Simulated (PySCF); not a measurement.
Level of theory: TPSSh-D3(BJ)/def2-TZVP // BP86-D3(BJ)/def2-SVP in PySCF. Isolated molecules, 0 K electronic values unless said otherwise. 

Reference species: [Mo(CO)6] (neutral, multiplicity 1).

```json
{
  "LUMO": "-2.50 eV"
}
```

Changed species: [Mo(CO)5(C2H4)] (L = C2H4; the reference has L = CO).

Q: What does the change do to the LUMO?

A: the LUMO goes up by 0.28 eV, to -2.22 eV.
